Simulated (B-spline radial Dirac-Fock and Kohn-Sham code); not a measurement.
**Scattering functions of La⁵⁴⁺**

System: La⁵⁴⁺ in the configuration [He] 2s1.

The run's input, task.json:

```json
{"items": [{
  "Z": 57,
  "q": 54,
  "cfg": [[1, 0, 2], [2, 0, 1]],
  "A": 139,
  "rrms": 4.855,
  "do": ["scatter"],
  "s": [0.0, 0.05, 0.07, 0.08, 0.1, 0.13, 0.16, 0.2, 0.25, 0.31, 0.39, 0.49, 0.61, 0.77, 0.96, 1.2, 1.49, 1.87, 2.33, 2.92, 3.64, 4.55, 5.69],
  "pz": [0, 0.1, 0.2, 0.3, 0.4, 0.5, 0.6, 0.8, 1.0, 1.2, 1.4, 1.6, 1.8, 2.0, 2.5, 3.0, 4.0, 5.0, 7.0, 10.0, 15.0, 20.0, 30.0, 40.0, 60.0, 100.0],
  "hv_scatter": [1000, 8047.8, 17479.3, 20000, 50000, 100000, 500000, 1000000]
}]}
```

Run with: `python xray_run.py task.json out`

Model: configuration-average Dirac-Fock orbitals. Program: a radial B-spline solver. f₀ is the Fourier transform of the spherical electron density, S the Waller-Hartree incoherent function, and s = sin θ/λ.

```tsv
s (Å⁻¹)	f₀	S
0	3.000	0.000
0.05	3.000	0.001
0.07	3.000	0.001
0.08	2.999	0.001
0.1	2.999	0.002
0.13	2.998	0.003
0.16	2.997	0.005
0.2	2.996	0.008
0.25	2.994	0.013
0.31	2.990	0.019
0.39	2.985	0.030
0.49	2.976	0.047
0.61	2.963	0.073
0.77	2.942	0.114
0.96	2.911	0.173
1.2	2.863	0.259
1.49	2.795	0.378
1.87	2.692	0.544
2.33	2.553	0.744
2.92	2.368	0.973
3.64	2.151	1.194
4.55	1.916	1.399
5.69	1.692	1.600
```

f₀ starts at the number of electrons, 3. The sum of ⟨r²⟩ over the electrons is 0.01365 bohr².

Values without a named source are computed, but for edge energies of neutral atoms, which are taken from tables.
